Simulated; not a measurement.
Ru(C5H4NH2)2 (C₁₀H₁₂N₂Ru), relaxed as a singlet with RKS PBE-D4/def2-SVP, starting from the GFN2-xTB geometry. Force threshold 0.03 eV/Å.

In the def2 sets Ru takes a core potential; there is no spin–orbit coupling. The relaxation made no stability test and no search for a lower SCF solution.

Start:

```xyz
25

Ru    0.000    0.000    0.000
C     0.408   -1.022   -2.003
N     1.500   -0.820   -2.849
C     0.321   -1.989   -0.960
C    -0.995   -1.927   -0.405
C    -1.705   -0.897   -1.075
C    -0.831   -0.318   -2.047
H     1.277   -0.383   -3.730
H     2.120   -1.610   -2.936
H     1.055   -2.759   -0.762
H    -1.418   -2.643    0.287
H    -2.763   -0.691   -0.982
H    -1.117    0.391   -2.813
C    -0.409    1.023    2.003
N    -1.501    0.825    2.848
C     0.828    0.316    2.047
C     1.705    0.892    1.076
C     0.998    1.924    0.406
C    -0.319    1.990    0.959
H    -2.121    1.615    2.933
H    -1.280    0.390    3.730
H     1.111   -0.394    2.813
H     2.763    0.684    0.985
H     1.423    2.639   -0.287
H    -1.050    2.762    0.760
```

| step | energy (eV) | largest force component (eV/Å) | SCF passes |
| --- | --- | --- | --- |
| 1 | -16103.9411 | 0.860 | 22 |
| 2 | -16104.2180 | 0.363 | 22 |
| 3 | -16104.2364 | 0.100 | 23 |
| 4 | -16104.2378 | 0.070 | 24 |
| 5 | -16104.2382 | 0.077 | 23 |
| 6 | -16104.2397 | 0.030 | 24 |

Force components are those of the run's own axes.

End:

```xyz
25

Ru    0.000   -0.001    0.000
C     0.432   -0.979   -1.963
N     1.539   -0.753   -2.787
C     0.342   -1.956   -0.903
C    -0.993   -1.899   -0.347
C    -1.712   -0.856   -1.024
C    -0.823   -0.264   -2.002
H     1.300   -0.348   -3.695
H     2.140   -1.571   -2.903
H     1.132   -2.665   -0.621
H    -1.387   -2.548    0.445
H    -2.753   -0.564   -0.843
H    -1.076    0.541   -2.704
C    -0.433    0.980    1.962
N    -1.541    0.756    2.785
C     0.821    0.264    2.004
C     1.712    0.853    1.027
C     0.996    1.897    0.347
C    -0.340    1.956    0.901
H    -2.142    1.575    2.897
H    -1.304    0.354    3.694
H     1.071   -0.541    2.707
H     2.754    0.559    0.848
H     1.393    2.544   -0.445
H    -1.128    2.666    0.618
```

By distances, no bond broke or formed. The bond that changes most is Ru1–C19, from 2.23 to 2.18 Å (atoms count from 1).

No frequencies were taken in this run, so the end may be a saddle point.

Run time 32 s (4 threads of Arm Neoverse V2 on a shared host).
